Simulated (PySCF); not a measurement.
iridium atom (Ir), quartet (core potentials on Ir); CASSCF(9,8)/def2-SVP (PySCF).

A correct input:

Here is a job for PySCF.
```python
from pyscf import gto, scf, mcscf
import numpy

mol = gto.Mole()
mol.atom = '''
    Ir    0.000000    0.000000    0.000000
'''
mol.basis = 'def2-svp'
mol.ecp = {'Ir': 'def2-svp'}
mol.charge = 0
mol.spin = 3
mol.verbose = 4
mol.build()

mf = scf.ROHF(mol)
mf.kernel()
mc = mcscf.CASSCF(mf, 8, 9)
mc.fix_spin_(ss=3.75)
mc.kernel()
occ = numpy.linalg.eigvalsh(mc.fcisolver.make_rdm1(mc.ci, mc.ncas, mc.nelecas))[::-1]
ss = mc.fcisolver.spin_square(mc.ci, mc.ncas, mc.nelecas)[0]
print('natural occupations', occ.round(4), ' <S^2>', round(ss, 4))
```

It converges to -103.44727 Eh.

Edit:
```diff
 mf.kernel()
-mc = mcscf.CASSCF(mf, 8, 9)
+mc = mcscf.CASSCF(mf, 9, 8)
 mc.fix_spin_(ss=3.75)
```

Question: What does the program do after this edit?

Answer: The numbers of orbitals and electrons are swapped; PySCF takes orbitals first. The run stops with an error: `AssertionError`.

Edit:
```diff
 mf.kernel()
-mc = mcscf.CASSCF(mf, 8, 9)
+mc = mcscf.CASSCF(mf, 8, 10)
 mc.fix_spin_(ss=3.75)
```

Question: Predict the outcome of the edited job.

Answer: The active electrons leave an odd number for the core. The run stops with an error: `AssertionError`.
